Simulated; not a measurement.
Consider the ligand exchange at a B–O bond: `[OH][AlH][O]B(F)Cl` + `OC(F)(F)F` → `FB(Cl)OC(F)(F)F` + `[OH][AlH][OH]`.

Gas-phase electronic energies from the program, PBE0-D4/def2-TZVP geometries. CCSD(T)/CBS adds triple-zeta CCSD(T) − MP2 to the extrapolated MP2 energy (def2 sets, frozen cores). This one scheme is used for every species. Functionals use def2-TZVPP. One conformer a species, not always the lowest.

Q: Is it downhill or uphill in electronic energy at CCSD(T)/CBS, and by how much? (An estimate is asked.)

A: The calculation gave: Uphill: ΔE = +43.7 kJ/mol.

Q: What do these levels give: r2SCAN-D4, ωB97X-V, r2SCAN0, BHLYP, MP2/def2-TZVPP, CCSD/def2-TZVPP? (Best estimate.)

A: the program gave: r2SCAN-D4 44.5, ωB97X-V 44.2, r2SCAN0 47.7, BHLYP 50.2, MP2/def2-TZVPP 43.9, CCSD/def2-TZVPP 45.6 kJ/mol.

Q: What do rigid-rotor, harmonic-oscillator terms from PBE0-D4/def2-TZVP frequencies (298.15 K, 1 bar) make of the CCSD(T)/CBS value? (Best estimate.)

A: The calculation gave: ΔZPE = -2.0 kJ/mol, ΔH = +41.1 kJ/mol, ΔS = -35 J/(mol·K), ΔG = +51.6 kJ/mol. Modes under 50 cm⁻¹ make the entropy rough.

Largest T1 diagnostic among the species: 0.012.

From PBE to PBE0 (25 % exact exchange), in def2-TZVPP and without D4, ΔE moves by +3.4 kJ/mol. Leaving LDA and LC-ωPBE aside and taking each functional with its dispersion term where it has one, the values, not all of them listed here, spread over 8.3 kJ/mol, from revPBE-D4 to BHLYP-D4.

Wall-clock times of runs on species here (6 to 8 atoms): revPBE-D4/def2-TZVPP single point (4 runs), 0.35 to 2.9 s each on 2 to 4 threads; PBE0-D4/def2-TZVP vibrational analysis (4 runs), 11 s to 1.8 min each on 2 to 4 threads, plus one NVIDIA H100 GPU for one of the runs. They ran on various AMD EPYC, Arm Neoverse and Intel Xeon processors (where recorded). Some hosts and some GPUs were shared, and the program was a development build.
